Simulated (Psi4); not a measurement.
AgI, singlet, geometry from GFN2-xTB (such geometries of metal compounds can be far from the true shape) (core potentials on Ag, I).

Input for Psi4:
```
memory 2 GB

molecule {
0 1
Ag   -0.00000000   -0.00000000   -1.36117526
I     0.00000000    0.00000000    1.20707995
}

set {
  basis def2-svp
}

energy('scf')
print_variables()
```

Question: What does this run give for the dipole moment, total energy, nuclear repulsion energy?

Answer: 
dipole moment: 6.82 D
total energy: -442.7974 Eh
nuclear repulsion energy: 97.8716 Eh
